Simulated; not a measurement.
Two structures, one formula

Two relaxed structures of C$_{2}$H$_{6}$BN, closed shell (PBE0-D4/def2-TZVP; forces vanish, vibrations not checked).

A:

| atom | x (Å) | y (Å) | z (Å) |
| --- | --- | --- | --- |
| B1 | -1.0029 | 1.1843 | -1.2404 |
| C2 | 0.1494 | 0.8132 | -0.2672 |
| N3 | -0.1562 | -0.1820 | 0.7238 |
| C4 | 0.5257 | -1.2386 | 0.7364 |
| H5 | -0.7559 | 1.9321 | -2.1419 |
| H6 | -2.1159 | 0.7804 | -1.0858 |
| H7 | 1.0894 | 0.6200 | -0.8153 |
| H8 | 0.2962 | -2.0142 | 1.4659 |
| H9 | 0.3196 | 1.7788 | 0.2471 |
| H10 | 1.3562 | -1.4292 | 0.0408 |

B:

B1  (-0.211, 1.521, 0.549)
C2  (0.134, 0.296, -0.197)
N3  (0.508, -0.811, 0.503)
C4  (0.860, -2.003, 0.123)
H5  (-0.548, 2.530, 0.003)
H6  (-0.145, 1.484, 1.755)
H7  (0.131, 0.149, -1.272)
H8  (1.121, -2.736, 0.869)
H9  (0.502, -0.643, 1.506)
H10  (0.883, -2.234, -0.932)
(Å)

Computed with an electronic-structure code (basis: def2-TZVPP); correlated methods freeze the cores. B3LYP uses VWN-RPA correlation.

Problem. Which structure is lower at CCSD(T), and by how much? (To be estimated.)

Solution. The calculation gives: A, by 3.78 kcal/mol (electronic energy, against the other). By their contacts, A is C₂H₆BN ([BH2][CH2][N][CH2]) and B is C₂H₆BN ([BH2][CH][NH][CH2]).

Problem. Do the other methods give the same order? (Judge from chemistry; the calculation decides.)

Solution. The calculation gives: Not all: PBE-D4, r2SCAN-D4, PBE0-D4, B3LYP-D4 give the other order.

| method | E(B) − E(A) (kcal/mol) |
| --- | --- |
| PBE-D4 | -5.25 |
| r2SCAN-D4 | -2.97 |
| PBE0-D4 | -0.76 |
| B3LYP-D4 | -0.53 |
| wB97M-V | 4.80 |
| HF | 16.23 |
| MP2 | 0.97 |
| CCSD | 6.84 |
| CCSD(T) | 3.78 |

The T1 diagnostic stays at or below 0.014. The restricted Hartree–Fock reference is unstable towards an unrestricted one at one or more of these structures.

Labels in which every atom is bracketed show which atoms are joined, not bond orders.

For scale, one of the runs: CCSD(T)/def2-TZVPP, 208 basis functions, launched by `dft run in.yaml --threads 2 --pin off --events-out ev --progress --plain --max-ram 4352MiB`. The run took 56 s on 2 CPU threads of an AMD EPYC 7B13 (shared host), with 3 GiB of host memory at its peak.
